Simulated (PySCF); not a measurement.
Simulated absorption spectrum

Species: C9H7N.
Numbering: `[CH:1]#[C:2][C:3]#[C:4][CH2:5][n:6]1[cH:7][cH:8][cH:9][cH:10]1` (hydrogens: H11 on C1; H12, H13 on C5; H14 on C7; H15 on C8; H16 on C9; H17 on C10)

Method used: TDDFT CAM-B3LYP/def2-SVPD, vertical, gas phase, core orbitals frozen in the response in PySCF 2.14.0, density-fitted response routines. Geometry: PBE0-D3(BJ)/def2-SVP, one conformer, isolated molecule. Torsions of this conformer, `[CH:1]#[C:2][C:3]#[C:4][CH2:5][n:6]1[cH:7][cH:8][cH:9][cH:10]1`: C4–C5–N6–C7 86°.

Computed states:

```
state  E (eV)       f
   S1    4.60  0.0000
   S2    4.86  0.0008
   S3    4.92  0.0001
   S4    5.44  0.0069
   S5    5.76   0.023
   S6    6.12   0.115
```

Each state is given a Gaussian of 0.25 eV full width at half maximum, with ε(max) = 2.175×10⁸ f / Δν̃ (Δν̃ the width in cm⁻¹). The cross-section is σ = 3.8235×10⁻²¹ ε cm², given in Mb (10⁻¹⁸ cm²). The width is an assumption, not a result. The curve ends short of the highest state used, and states not computed would add to its high-energy end.

Task: What does the envelope look like, and where are its maxima?

Result: 
| E (eV) | σ (Mb) |
| --- | --- |
| 4.23 | 0.00 |
| 4.26 | 0.00 |
| 4.30 | 0.00 |
| 4.34 | 0.00 |
| 4.37 | 0.00 |
| 4.41 | 0.00 |
| 4.45 | 0.00 |
| 4.49 | 0.00 |
| 4.52 | 0.00 |
| 4.56 | 0.01 |
| 4.60 | 0.02 |
| 4.63 | 0.03 |
| 4.67 | 0.07 |
| 4.71 | 0.12 |
| 4.74 | 0.18 |
| 4.78 | 0.26 |
| 4.82 | 0.32 |
| 4.85 | 0.35 |
| 4.89 | 0.34 |
| 4.93 | 0.30 |
| 4.97 | 0.22 |
| 5.00 | 0.16 |
| 5.04 | 0.10 |
| 5.08 | 0.06 |
| 5.11 | 0.05 |
| 5.15 | 0.07 |
| 5.19 | 0.17 |
| 5.22 | 0.31 |
| 5.26 | 0.63 |
| 5.30 | 1.13 |
| 5.34 | 1.76 |
| 5.37 | 2.24 |
| 5.41 | 2.74 |
| 5.45 | 2.97 |
| 5.48 | 2.97 |
| 5.52 | 2.94 |

Maxima: 255 nm (4.87 eV), ε about 93, made up of S2 (91%); 227 nm (5.47 eV), ε about 780, made up of S4 (93%) (ε in L mol⁻¹ cm⁻¹; maxima over ε = 5, shares over 10%). At its high-energy end, 5.52 eV, the curve is still rising (ε about 770, from S4 and S5).

Task: What would ε be at 5.47 eV, the highest of these maxima, with half the width (0.125 eV)?

Result: About 1320 L mol⁻¹ cm⁻¹ against 780, a factor of about 1.7; a lone state at its own centre would give exactly 2.

Task: Coming from long wavelengths, where does ε first pass 100 L mol⁻¹ cm⁻¹?

Result: At about 237 nm (5.23 eV), 0.63 eV above S1.

Task: On this curve, what absorbance would a 10⁻⁵ mol/L sample give at 266 nm over a 1 cm path?

Result: 266 nm is 4.661 eV, where ε is about 15 L mol⁻¹ cm⁻¹, so A = ε c l ≈ 0.00015 (Beer–Lambert, with the gas-phase spectrum and the assumed width).

Time and hardware: the TDDFT CAM-B3LYP/def2-SVPD run behind this (17 atoms in its input) took 55 s (wall time) on one thread (processor not recorded).
